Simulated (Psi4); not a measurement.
HGa, charge -1, doublet, geometry from GFN2-xTB (which makes the Ga–H bond far too short here, so the energy isn't that of the relaxed species) (a state made from the parent by changing its charge; the spin is typed, not shown lowest) (a gas-phase anion, which may not be bound at this level).

Here is a job for Psi4.
```
memory 2 GB

molecule {
-1 2
Ga   -0.00000000   -0.00000000   -0.04040855
H     0.00000000    0.00000000    1.25266497
}

set {
  basis cc-pvdz
  reference uks
}

energy('pbe0')
print_variables()
```

Question: What is the computed <S^2> (PBE0/cc-pVDZ run with Psi4)?

Answer: 0.754

Question: What number of basis functions does PBE0/cc-pVDZ give?

Answer: 32

Question: Give the total energy at the level PBE0/cc-pVDZ.

Answer: -1924.9538 Eh

A gas-phase anion may not be bound at this level; its values then depend on the basis.

These values belong to the state on which the SCF converged, which isn't shown to be the lowest.
